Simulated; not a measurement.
Problem. These are the eigenvalues of the occupied orbitals of an atom or ion with whole-number occupations (eV). Calculated with a radial shooting solver on a logarithmic mesh with Libxc functionals: Dirac Kohn-Sham, PBE, spin-unpolarised, spherical densities, point nucleus.

1s1/2: -146256.9
2s1/2: -28344.18
2p1/2: -27390.52
2p3/2: -21220.32
3s1/2: -7367.763
3p1/2: -6938.375
3p3/2: -5481.851
3d3/2: -4836.182
3d5/2: -4559.238
4s1/2: -1983.393
4p1/2: -1785.546
4p3/2: -1388.369
4d3/2: -1084.780
4d5/2: -1014.861
4f5/2: -614.7917
4f7/2: -595.2541
5s1/2: -467.4783
5p1/2: -385.7574
5p3/2: -282.0896
5d3/2: -164.7368
5d5/2: -149.5109
6s1/2: -76.5895
6p1/2: -52.4064
6p3/2: -36.7409
5f5/2: -21.2973
5f7/2: -19.1477

Which element is it, and in what charge state? The configuration may be excited. Open shells, if any, are shared by 2j + 1.

Solution. Z = 101, mendelevium, charge +2: Md2+ in [Rn] 5f13. The list shows which subshells hold electrons but not how many an open one holds; the 1s level, -5374.8 hartree, gives Z - s = 103.7 by -(Z - s)^2/2, which with screening and relativity narrows Z to a few neighbours, and the depths of the outer levels then fix element, charge and occupations together.

The calculation behind this took 0.29 s of wall time on one thread (processor not recorded).
